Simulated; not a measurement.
Ideal-gas functions of `C#C[SiH2][AlH2]` at 500 K and 1 bar, from a frequency run at PBE0-D4/def2-TZVP.

Molar mass 84.13 g/mol, point group Cs (symmetry number 1), electronic degeneracy 1, moments of inertia 67.845, 212.533, 266.926 u Å². Harmonic wavenumbers (cm⁻¹, unscaled): 55, 66, 232, 290, 310, 399, 514, 557, 626, 703, 716, 729, 732, 794, 929, 1913, 1926, 2143, 2207, 2212, 3464.

Use S(trans) = R[1.5 ln M + 2.5 ln T − 1.1517]; rotational temperatures θ = 24.2544 K / I; S(rot) = R[ln(√π/σ · √(T³/θAθBθC)) + 1.5]; for each mode x = 1.438777 ν̃/T, S = R[x/(eˣ − 1) − ln(1 − e⁻ˣ)] and H = RT x/(eˣ − 1); 1 cm⁻¹ = 0.0119627 kJ/mol; R = 8.31446 J/(mol·K).

**Question.** By hand: the entropy, in J/(mol·K).

**Answer.** Translation 174.9. Rotation: θ = 0.3575, 0.1141, 0.0909 K, giving 118.0. Vibration, mode by mode: 23.65, 22.14, 11.83, 10.06, 9.53, 7.61, 5.78, 5.23, 4.46, 3.74, 3.63, 3.53, 3.50, 3.05, 2.24, 0.22, 0.21, 0.13, 0.11, 0.11, 0.00, in all 120.8. Electronic 0.0. Sum 413.7 J/(mol·K).

**Question.** By hand: H − E and G − E in kJ/mol, counted from the electronic energy.

**Answer.** Zero-point energy ½ × 21517 × 0.0119627 = 128.7; thermal vibration 30.2; translation, rotation and pV give 4 RT = 16.6. H − E = 175.5 kJ/mol, and G − E = 175.5 − 500 × 413.7/1000 = -31.3 kJ/mol.

Vibration gives 29 % of the entropy, 45.8 J/(mol·K) of it from the modes under 150 cm⁻¹: soft modes count most, and the harmonic formula is weakest for them.

Wall times of runs on this molecule (9 atoms): PBE0-D4/def2-TZVP relaxation, 2.5 min; PBE0-D4/def2-TZVP vibrational analysis, 4.1 min. They ran on 2 threads of Arm Neoverse N1. The hosts were shared with other jobs. The program was a development build.
